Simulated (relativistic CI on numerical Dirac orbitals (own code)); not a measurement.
## Mc XXXIV: q coefficients and field-shift factors

Calculated at this level of theory: Dirac-Coulomb-Breit CI, separate exchange-only KLI orbitals for each configuration, derivatives by finite differences, unscaled Slater integrals, QED left out (own radial code, finite nucleus).

Configuration list (outside the closed core [Xe] 4f14 5d10): 5f2 6s2, 5f4, 5f3 6s, 5f2 6s 6p, 5f3 6p, 6s2 6p2, 5f 6s2 6p, 5f 6s 6p2. Levels of other configurations are missing.

With x = (α/α₀)² − 1 an excitation energy changes as ω = ω₀ + qx; K = 2q/ω₀ is the relative enhancement. Terms are leading LS components, so labels can repeat. The field-shift factor is F = δν/δ⟨r²⟩ for the transition from the lowest level.

Lowest level 5f4 5I_4.

| Level | ω₀ (cm⁻¹) | q (cm⁻¹) | F (GHz/fm²) |
| --- | --- | --- | --- |
| 5f4 3F_2 | 24388.5 | -8287 | 12.8 |
| 5f4 5I_5 | 65930.2 | 70410 | 44.2 |
| 5f4 3P_0 | 76262.6 | -9379 | 77.1 |
| 5f4 5I_4 | 80826.8 | 63410 | 47.5 |
| 5f4 5F_1 | 85021.8 | 65880 | 44.2 |
| 5f4 3K_6 | 88223.4 | 73050 | 47.3 |
| 5f4 3G_3 | 92858.2 | 64300 | 52.4 |
| 5f4 3L_7 | 93487.0 | 69380 | 42.4 |
| 5f4 5G_2 | 94327.6 | 65580 | 45.2 |
| 5f4 3M_8 | 96910.3 | 66680 | 42.2 |
| 5f4 5G_3 | 97232.3 | 64090 | 55.9 |
| 5f4 3P_2 | 103596.2 | 68790 | 55.7 |
| 5f4 3G_5 | 113478.7 | 66720 | 59.4 |
| 5f3 6s 5I°_4 | 126525.6 | -2.032e+06 | 16700 |
| 5f4 3F_4 | 126759.2 | 63590 | 67.8 |
| 5f4 5D_1 | 137126.8 | 64490 | 89.5 |
| 5f3 6s 5I°_5 | 140433.9 | -2.021e+06 | 16600 |
| 5f4 5G_4 | 146018.0 | 74490 | 105 |
| 5f4 5I_6 | 146481.5 | 126800 | 98.3 |
| 5f4 3H_6 | 152072.1 | 72360 | 105 |
| 5f4 3G_5 | 158055.0 | 81880 | 110 |
| 5f4 5I_7 | 158931.5 | 139000 | 101 |
| 5f4 5D_2 | 159119.8 | 82330 | 100 |

At this charge transitions that keep the count of f electrons are usually good to a few per cent. Terms inside the open d or f shell come out 10 to 20 % too wide with unscaled integrals. Levels that differ in their count of f electrons can be misplaced by several ten thousand cm⁻¹, since the correlation energy of f electrons is missing or only estimated; rates across such gaps can be off by orders of magnitude.

Task: Which transition from the lowest level has the largest |K|?

Result: 5f3 6s 5I°_4 at 126525.6 cm⁻¹, K = -32.1.
